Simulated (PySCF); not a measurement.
Order these species by their calculated properties.

Species are written as SMILES; each is one conformer at its optimised geometry, gas phase, non-relativistic unless stated; the electronic structure was computed with PySCF and density fitting.

Dipoles, sizes and rotational constants follow the conformer. The torsions of the flexible species, by atom-mapped SMILES:
- `[H]/[N:5]=[C:4](/[CH2:3][NH:2][CH2:1])[CH:6]=[CH2:7]`: C1–N2–C3–C4 172°, N2–C3–C4–N5 0°, C3–C4–C6–C7 -2°
- `[CH2:1]=[CH:2][C@:3]([F:4])([SiH3:5])[SiH2:6][C:7]#[N:8]`: C1–C2–C3–F4 -1°, C2–C3–Si6–C7 61°
- `[F:1]/[CH:2]=[C:3]\[O:4][CH:5]([F:6])[F:7]`: C2–C3–O4–C5 -37°, C3–O4–C5–F6 -179°
- `[H]/[N:5]=[C:4](\[CH2:3][N:2]=[CH2:1])[CH:6][CH3:7]`: C1–N2–C3–C4 119°, N2–C3–C4–N5 -132°, C3–C4–C6–C7 -179°
- `[O:1]=[C:2]1[O:3][CH2:4][O:5][CH2:6][C:7]1[SiH2:8][F:9]`: C6–C7–Si8–F9 9°
- `[CH3:1][C@@H:2]([C:3]([O-:4])[OH:5])[C:6]([F:7])=[C:8]([F:9])[F:10]`: C1–C2–C3–O4 -146°, C1–C2–C6–F7 -39°, H–O5–C3–C2 165°
- `[CH2+:1][CH:2][CH2:3]/[C:4](=[CH:5]/[F:6])[CH2:7][Cl:8]`: C1–C2–C3–C4 -151°, C2–C3–C4–C5 27°, C3–C4–C7–Cl8 -11°
- `[O:1]=[C:2][CH2:3][C:4]([F:5])([F:6])[F:7]`: O1–C2–C3–C4 -1°, C2–C3–C4–F5 61°

Question: Rank by smallest rotational constant, lowest first (GFN2-xTB).
A. `F/C=[C]\OC(F)F` [radical]
B. `[CH2]NC/C(C=C)=N/[H]` [radical]
C. `C=NC/C(=N\[H])[CH]C` [radical]
D. `C=C[C@](F)([SiH3])[SiH2]C#N`

Answer: D (0.909 GHz), B (1.228 GHz), C (1.343 GHz), A (1.503 GHz).

Question: Rank by isotropic g value, highest first (unrestricted B3LYP/pcH-1, mean-field spin–orbit at GFN2-xTB geometries).
A. `[CH2+][CH]C/C(=C/F)CCl` [radical]
B. `C[C@@H]([C]([O-])O)C(F)=C(F)F` [radical]
C. `C(N[CH2])/C(C=C)=N/[H]` [radical]
D. `O=[C]CC(F)(F)F` [radical]
E. `O=C1OCOC[C]1[SiH2]F` [radical]
F. `F/C=[C]\OC(F)F` [radical]
G. `[H]/N=C(/[CH]C)CN=C` [radical]

Answer: A (2.00886), E (2.00375), B (2.00344), G (2.00326), C (2.00282), F (2.00207), D (2.00042).

Question: Give the two extremes of that set as shifts from the free-electron value 2.002319.

Answer: `O=[C]CC(F)(F)F` [doublet state]: -1900 ppm; `[CH2+][CH]C/C(=C/F)CCl` [charge +1 and doublet state]: +6540 ppm.

Timing: 8 timed runs behind this (inputs of 9 to 16 atoms) took 23 to 97 s of wall time each (median 52 s), on one thread of various AMD EPYC, Arm Neoverse and Intel Xeon processors. The hosts were shared, so the times are rough.
